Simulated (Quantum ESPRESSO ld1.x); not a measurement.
All-electron atom: Fr30+ in [Kr] 4d10 4f11 (the NIST ground configuration). Method: non-relativistic Kohn-Sham, LDA (Slater exchange, VWN5 correlation), spin-unpolarised, spherical densities, point nucleus; relativity is left out, which matters for an element this heavy; computed with ld1.x of Quantum ESPRESSO 7.5.

X-ray form factor f0, the Fourier transform of the density (f0(0) = 57):

sin(theta)/lambda (1/angstrom)  f0 (electrons)
0.05                                    56.904
0.1                                     56.619
0.15                                    56.148
0.2                                     55.498
0.25                                    54.679
0.3                                     53.701
0.4                                     51.328
0.5                                     48.505
0.6                                     45.369
0.8                                     38.719
1                                       32.354
1.25                                    25.732
1.5                                     20.936
2                                       15.586

Timing: the run behind this took 1.2 s of wall time on one thread (processor not recorded).
